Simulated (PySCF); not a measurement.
Someone meant to run CASSCF(4,6)/6-31G* (PySCF) on H$_{3}$BeBrSi (SMILES [SiH3][Be][Br]), singlet, at a GFN2-xTB geometry (such geometries of metal compounds can be far from the true shape).

Here is a job for PySCF.
```python
from pyscf import gto, scf, mcscf
import numpy

mol = gto.M(
    atom='''
Be   -0.381002   -0.148808    0.333470
Br    0.998633    0.379389   -0.951416
Si   -1.888920   -0.717178    1.802844
H    -2.708973   -1.891466    1.483122
H    -2.903067    0.299531    2.107160
H    -1.371222   -1.050955    3.135564
''',
    basis='6-31g*',
    charge=0,
    spin=0,
    verbose=4,
)

mf = scf.RHF(mol)
mf.kernel()
mc = mcscf.CASSCF(mf, 6, 4)
mc.fix_spin_(ss=0.0)
mc.max_cycle_macro = 1
mc.kernel()
occ = numpy.linalg.eigvalsh(mc.fcisolver.make_rdm1(mc.ci, mc.ncas, mc.nelecas))[::-1]
ss = mc.fcisolver.spin_square(mc.ci, mc.ncas, mc.nelecas)[0]
print('natural occupations', occ.round(4), ' <S^2>', round(ss, 4))
```

What the program printed (banner, timings and long lists left out):

```
******** <class 'pyscf.mcscf.mc1step.CASSCF'> ********
CAS (2e+2e, 6o), ncore = 26, nvir = 38
max_cycle_macro = 1
max_cycle_micro = 4
conv_tol = 1e-07
conv_tol_grad = None
orbital rotation max_stepsize = 0.02
orbital rotation threshold for CI restart = 0.01
augmented hessian ah_max_cycle = 30
augmented hessian ah_conv_tol = 1e-12
augmented hessian ah_linear dependence = 1e-14
augmented hessian ah_level shift = 1e-08
augmented hessian ah_start_tol = 2.5
augmented hessian ah_start_cycle = 3
augmented hessian ah_grad_trust_region = 3
kf_trust_region = 3
kf_interval = 4
ci_response_space = 4
ci_grad_trust_region = 3
with_dep4 0
natorb = False
canonicalization = True
sorting_mo_energy = False
ao2mo_level = 2
internal_rotation = False
******** <class 'pyscf.fci.addons.SpinPenaltyFCISolver'> ********
max. cycles = 50
conv_tol = 1e-08
davidson only = True
linear dependence = 1e-12
level shift = 0.001
max iter space = 12
nroots = 1
pspace_size = 400
spin = None
CASCI E = -2877.46608504937  S^2 = 0.0000000
Set conv_tol_grad to 0.000316228
macro iter   1 ( 21 JK    4 micro), CASSCF E = -2877.47978374598  dE = -1.36986966e-02  S^2 = 0.0000000
               |grad[o]|=0.00787  |grad[c]|=0.0296  |ddm|=0.0288  |maxRot[o]|=0.304
1-step CASSCF not converged,   1 macro ( 21 JK   4 micro) steps
CASSCF canonicalization
Density matrix diagonal elements [1.99927295 1.95473771 0.0161804  0.01604779 0.00816289 0.00559827]
CASSCF energy = -2877.47978374598
CASCI E = -2877.47978374598  E(CI) = -3.30070094670191  S^2 = 0.0000000
natural occupations [1.9993 1.9549 0.0162 0.016  0.0101 0.0034]  <S^2> 0.0
```

Question: Find the mistake and give the fix.

Answer: max_cycle_macro is too small. The run doesn't converge: `1-step CASSCF not converged,   1 macro ( 21 JK   4 micro) steps`. Mend: leave the default.
```diff
 mc.fix_spin_(ss=0.0)
-mc.max_cycle_macro = 1
 mc.kernel()
```
The mended run converges to -2877.49674 Eh.
